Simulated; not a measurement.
A geometry optimisation was started from the structure below. Al2H2(OH)4, drawn with one terminal H on each Al and no bridging H (intended: bonds 1 Al–Al, 2 Al–H, 4 Al–O, 4 H–O), flat 2D drawing taken as the geometry.

```xyz
12

Al     0.9096    -0.0001     0.0000
Al    -0.9091    -0.0001     0.0000
H     -2.5644    -0.0001     0.0000
O      0.9096     1.8186     0.0000
H      1.7278     2.2910     0.0000
O      0.9096    -1.8187     0.0000
H      1.7264    -2.2903     0.0000
H      2.5628    -0.0001     0.0000
O     -0.9091     1.8186     0.0000
H     -1.7270     2.2908     0.0000
O     -0.9091    -1.8187     0.0000
H     -1.7271    -2.2910     0.0000
```
Charge 0, spin multiplicity 1.

Calculation: PBE0/def2-TZVP, restricted as run.

After 79 energy evaluations the energy has fallen by 345.0 kcal/mol and it ends as separated AlH3O2 + AlH3O2 (closest contact O4···O11 23.7 Å), SMILES [OH][AlH][OH].[OH][AlH][OH]. Against the intended bonding: No longer counted as bonds: Al1–Al2 (1.82 → 26.48 Å). The end point (C1): no bound minimum reached, the pieces drift apart.

Final geometry:
```xyz
12

Al    13.1877    -1.0773    -0.4665
Al   -13.1868     1.0613     0.4842
H    -14.5793     0.4217     0.1062
O     11.9001    -0.0244    -0.7644
H     11.9613     0.9196    -0.6333
O     12.8843    -2.7139    -0.7579
H     13.5402    -3.3947    -0.6230
H     14.5874    -0.5642     0.0515
O    -12.9922     2.7266     0.6943
H    -13.7094     3.3492     0.5943
O    -11.7987     0.1232     0.7044
H    -11.7946    -0.8271     0.6102
```

Another start of this set ends 40.3 kcal/mol lower at this level (bonds 1 Al–Al, 3 Al–H, 5 Al–O, 4 H–O; C1). The run left the plane of its flat start without a push: numerical noise or an electronic solution of lower symmetry broke it. Distances between the pieces and their soft modes are only loosely converged. Bonds are judged by distance (1.2 times the sum of covalent radii, 1.32 for bridging hydrogen, 1.5 where pieces are held stiffly; atoms across a flat four-ring of two O, N, S or halogen bridges, and doubly bridged s-block atoms, are not joined).
